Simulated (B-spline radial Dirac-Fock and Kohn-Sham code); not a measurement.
# How the binding energies of Bk add up

System: atomic berkelium in the configuration 1s2 2s2 2p6 3s2 3p6 3d10 4s2 4p6 4d10 4f14 5s2 5p6 5d10 5f10 6s2 6p6 7s1 (not the ground configuration); nuclear rms radius 5.8153 fm (A = 247).

The computed values come from a radial B-spline solver: multi-electron Dirac-Fock with separately optimised hole states, Breit and Lamb-shift corrections added in first order. Electron correlation is not included. Energies are counted from the vacuum level. Subshells whose hole state is unreliable or did not converge are left out.

All terms are in eV, carry their sign (relaxation lowers the binding energy) and add up to the binding energy; ⟨r⟩ is the mean radius of the orbital in the initial state.

```
subshell  −ε (Koopmans)  relaxation    Breit  self-energy  vacuum polarisation  binding energy  ⟨r⟩ (bohr)
       K       132549.3     -113.83  -578.38      -424.90               115.01        131547.2       0.013
      L1        25460.8      -69.99   -73.86       -72.14                19.00         25263.8       0.052
      L2        24572.1      -76.18  -122.35        -8.32                 2.72         24368.0       0.042
      L3        19570.5      -69.02   -62.43        -6.73                -0.54         19431.8       0.053
      M1         6620.5      -42.07   -14.99       -16.98                 4.49          6550.9       0.136
      M2         6215.3      -43.81   -25.18        -2.43                 0.72          6144.6       0.127
      M3         5035.9      -39.81   -12.00        -1.84                -0.17          4982.0       0.147
      M4         4406.1      -43.74   -10.91         1.00                -0.19          4352.2       0.126
      M5         4176.0      -42.46    -7.24         0.43                -0.18          4126.5       0.132
      N1         1781.3      -22.30    -3.59        -4.62                 1.23          1752.0       0.293
      N2         1594.3      -22.53    -6.12        -0.59                 0.19          1565.3       0.291
      N3         1274.9      -20.39    -2.50        -0.44                -0.06          1251.5       0.328
      N4          979.0      -20.79    -1.94         0.29                -0.06           956.6       0.322
      N5          921.1      -20.18    -1.04         0.15                -0.05           899.9       0.333
      N6          531.0      -21.32    -0.17         0.27                -0.04           509.7       0.318
      N7          515.4      -20.94     0.24         0.21                -0.04           494.8       0.324
      O1          415.2      -11.29    -0.86        -1.19                 0.32           402.1       0.606
      O2          337.5      -10.90    -1.41        -0.13                 0.04           325.1       0.627
      O3          257.9       -9.52    -0.49        -0.09                -0.02           247.8       0.704
      O4          141.7       -8.45    -0.28         0.08                -0.02           133.0       0.780
      O5          129.4       -7.96    -0.10         0.05                -0.02           121.3       0.808
    O6,7           4.90       -4.32     0.07         0.03                -0.01            0.68       1.343
      P2          36.01       -2.85    -0.23        -0.02                 0.01           32.93       1.524
      P3          23.08       -2.00    -0.06         0.00                -0.01           21.01       1.814
      Q1           4.47       -0.05    -0.01        -0.01                 0.00            4.40       4.825
```

For the deepest level, K (1s), the Breit terms make up -0.440 % of the binding energy, QED -0.236 % and orbital relaxation -0.087 %.

Spin-orbit splittings: 2p 4936.2 eV, 3p 1162.5 eV, 3d 225.7 eV, 4p 313.8 eV, 4d 56.60 eV, 4f 14.89 eV, 5p 77.36 eV, 5d 11.66 eV.
